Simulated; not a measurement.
All-electron atom: Zn VII in [Ar] 3d6.

All-electron calculation, Dirac Kohn-Sham, OLYP, spin-unpolarised, spherical densities, point nucleus; open shells are shared between the two j in proportion to 2j + 1. Program: a radial shooting solver on a logarithmic mesh with Libxc functionals.

Energy parts (eV):
| part | energy |
|---|---|
| total | -48566.044 |
| kinetic | 49482.321 |
| electron-nucleus | -114173.632 |
| Hartree | 17987.342 |
| exchange-correlation | -1862.075 |

Orbitals (lengths in bohr, moments of r in powers of bohr; <r^-3> diverges for s and p1/2; r(max) is where P^2 peaks):
| orbital | occ. | eigenvalue (eV) | r(max) | <r^4> | <r> | <r^-3> | small-component weight |
|---|---|---|---|---|---|---|---|
| 1s1/2 | 2 | -9648.892 | 0.03291 | 0.00002986 | 0.05032 | - | 1.17e-02 |
| 2s1/2 | 2 | -1288.657 | 0.1893 | 0.006297 | 0.2258 | - | 2.24e-03 |
| 2p1/2 | 2 | -1150.397 | 0.1503 | 0.004492 | 0.1958 | - | 2.23e-03 |
| 2p3/2 | 4 | -1126.541 | 0.1531 | 0.004757 | 0.1992 | 769.2 | 2.19e-03 |
| 3s1/2 | 2 | -249.4380 | 0.5802 | 0.3849 | 0.6569 | - | 5.37e-04 |
| 3p1/2 | 2 | -204.8209 | 0.5752 | 0.4502 | 0.6679 | - | 4.96e-04 |
| 3p3/2 | 4 | -201.4167 | 0.5827 | 0.4726 | 0.6764 | 110.7 | 4.86e-04 |
| 3d3/2 | 2.4 | -126.5072 | 0.5275 | 0.7144 | 0.6983 | 13.33 | 3.94e-04 |
| 3d5/2 | 3.6 | -126.0008 | 0.5297 | 0.7251 | 0.7011 | 13.03 | 3.92e-04 |
| 4s1/2 | 0 | -82.3946 | 1.547 | 13.53 | 1.662 | - | 1.24e-04 |
| 4p1/2 | 0 | -70.5102 | 1.674 | 18.44 | 1.791 | - | 1.10e-04 |
| 4p3/2 | 0 | -69.9612 | 1.689 | 18.98 | 1.805 | 17.97 | 1.08e-04 |

The highest occupied level is 3d5/2 at -126.00 eV. The density falls to 0.001 e/bohr^3 at r = 2.11 bohr.

Timing: the run behind this took 0.13 s on one thread of Arm Neoverse N1. The host was shared with other jobs.
